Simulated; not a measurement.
GeH$_{6}$O$_{2}$Si, SMILES `O[SiH2][O][GeH3]`. Charge 0, multiplicity 1.

```csv
atom,x (Å),y (Å),z (Å)
O1,-0.493,-1.542,-1.407
Si2,-0.021,0.032,-1.368
O3,-0.319,0.748,0.063
Ge4,0.283,0.468,1.714
H5,-1.433,-1.725,-1.411
H6,-0.755,0.825,-2.385
H7,1.435,-0.020,-1.637
H8,-0.640,-0.559,2.386
H9,0.215,1.828,2.417
H10,1.727,-0.055,1.627
```

Question: What are the harmonic wavenumbers in cm⁻¹ at PBE0-D4/def2-TZVP (finite differences of forces, unscaled)? (Best estimate.)

Answer: the program gave: 42, 52, 111, 254, 348, 522, 624, 644, 666, 776, 847, 849, 870, 876, 903, 947, 970, 1044, 2159, 2168, 2183, 2229, 2240, 3924.

Question: Is this a minimum?

Answer: Yes, all 24 modes are real.

Question: Give the ideal-gas thermochemistry at 298.15 K and 1 bar (rigid rotor, harmonic oscillator; point group C1, symmetry number 1).

Answer: Zero-point energy 157.0 kJ/mol; H(298) − E = 178.4 kJ/mol; entropy 363.7 J/(mol·K), of which translation 170.4, rotation 113.5, vibration 79.9; G(298) − E = 69.9 kJ/mol. Modes under 100 cm⁻¹ are hindered rotations or soft bends, so the harmonic entropy is rough.

Question: And at 400, 500, 600, 800 and 1000 K?

Answer: 
```json
{"T (K)": "400", "H − E (kJ/mol)": "190.6", "S (J/mol/K)": "398.7", "G − E (kJ/mol)": "31.1"}
{"T (K)": "500", "H − E (kJ/mol)": "204.4", "S (J/mol/K)": "429.6", "G − E (kJ/mol)": "-10.4"}
{"T (K)": "600", "H − E (kJ/mol)": "219.8", "S (J/mol/K)": "457.6", "G − E (kJ/mol)": "-54.8"}
{"T (K)": "800", "H − E (kJ/mol)": "253.7", "S (J/mol/K)": "506.2", "G − E (kJ/mol)": "-151.3"}
{"T (K)": "1000", "H − E (kJ/mol)": "290.7", "S (J/mol/K)": "547.4", "G − E (kJ/mol)": "-256.7"}
```

Question: Rotational constants (cm⁻¹)?

Answer: 0.345, 0.04976, 0.04599.

Wall-clock times of runs on this molecule (10 atoms): PBE0-D4/def2-TZVP relaxation, 62 s; PBE0-D4/def2-TZVP vibrational analysis, 85 s. They ran on 4 threads of Intel Xeon Platinum 8375C. The hosts were shared, and the program was a development build.
